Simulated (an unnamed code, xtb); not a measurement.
Final energies of C2H7FSi, multiplicity 1 in kcal/mol relative to the start "C[SiH](C)F", each level at its own relaxed geometry (xtb for GFN2-xTB, else the unnamed code in def2-TZVP; correlated levels with the program's default frozen cores; the unnamed code runs restricted). An optimiser finds the nearest stationary point, so a lower structure may exist.

Each isomer stands in the conformation that its start led to.

MP2 started from a stationary point reached with PBE/def2-TZVP, and so inherits that basin.

The structure taken as zero, at frozen-core MP2/def2-TZVP:

```xyz
11

C     -1.5073    -0.4362    -0.1837
C      1.5569    -0.0488    -0.2639
F     -0.2542     2.0546     0.2124
Si    -0.0479     0.4842     0.5079
H     -1.4228    -1.5041     0.0313
H     -2.4405    -0.0786     0.2550
H     -1.5722    -0.3142    -1.2666
H      1.5336     0.0784    -1.3479
H      1.7518    -1.1028    -0.0518
H      2.3932     0.5325     0.1285
H      0.0095     0.3351     1.9787
```
Charge 0, spin multiplicity 1.

```json
[
 {"start": "FCC[SiH3]", "ends at MP2 as": "same bonds (C1)", "GFN2-xTB": "37.3", "PBE": "62.6", "PBE0": "64.0", "MP2": "[?]"},
 {"start": "C[SiH](C)F", "ends at MP2 as": "same bonds (Cs)", "GFN2-xTB": "0.0", "PBE": "0.0", "PBE0": "0.0", "MP2": "0.0"},
 {"start": "C[C@@H](F)[SiH3]", "ends at MP2 as": "same bonds (C1)", "GFN2-xTB": "38.3", "PBE": "65.3", "PBE0": "67.4", "MP2": "[?]"},
 {"start": "CC[SiH2]F", "ends at MP2 as": "same bonds (C1)", "GFN2-xTB": "-4.3", "PBE": "14.9", "PBE0": "15.0", "MP2": "[?]"},
 {"start": "C[SiH2]CF", "ends at MP2 as": "same bonds (C1)", "GFN2-xTB": "44.5", "PBE": "57.9", "PBE0": "59.8", "MP2": "[?]"}
]
```

Question: Estimate the withheld MP2 energies.

Answer: 
- FCC[SiH3], MP2: 68.3
- C[C@@H](F)[SiH3], MP2: 72.2
- CC[SiH2]F, MP2: 14.8
- C[SiH2]CF, MP2: 64.8
